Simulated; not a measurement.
Reactions of C2H8BFSi, SMILES `B[SiH](C)CF`.

Program: an electronic-structure code. Geometries: PBE0-D4/def2-TZVP. ΔE: electronic, gas phase. CCSD(T)/CBS adds triple-zeta CCSD(T) − MP2 to the extrapolated MP2 energy (def2 sets, frozen cores). This one scheme is used for every species. Triplets are unrestricted, without spin–orbit coupling. def2 core potentials past Kr. For I outer-core shells are correlated without core-valence functions, which leaves a few kJ/mol of doubt a bond. One conformer a species, not always the lowest.

Task: Order these by ΔE at CCSD(T)/CBS, lowest first. (An estimate is asked.)
A. `B[SiH](C)CF` → `B[SiH2]CF` + `[CH2]` (triplet)
B. `B[SiH](C)CF` + H₂ → `B[SiH](C)C` + H–F
C. `B[SiH](C)CF` + `BC=NB` → `B[SiH](B)CF` + `B/C=N/C`
D. `B[SiH](C)CF` → `CC([SiH3])BF`
E. `B[SiH](C)CF` + `C=C(S)[SiH2][SiH3]` → `C[SiH](S)CF` + `BC(=C)[SiH2][SiH3]`
F. `B[SiH](C)CF` + `IC1CO1` → `C[SiH](I)CF` + `BC1CO1`
G. `B[SiH](C)CF` + `FC([SiH3])S` → `BSC(F)[SiH3]` + `C[SiH2]CF`
H. `B[SiH](C)CF` + `N[SiH](F)S` → `CS[SiH](N)F` + `B[SiH2]CF`

Result: D (-251.3 kJ/mol), F (-179.2 kJ/mol), E (-151.2 kJ/mol), B (-134.6 kJ/mol), G (-120.6 kJ/mol), H (+56.9 kJ/mol), C (+190.7 kJ/mol), A (+478.8 kJ/mol).

Largest T1 diagnostic: 0.017, for `BC=NB`.

Wall-clock times of runs on species here: PBE0-D4/def2-TZVP vibrational analysis (15 runs), 0.15 s to 3.7 min each. They ran on 2 to 4 threads of various AMD EPYC, Arm Neoverse and Intel Xeon processors (where recorded). Some shared hosts; development build.
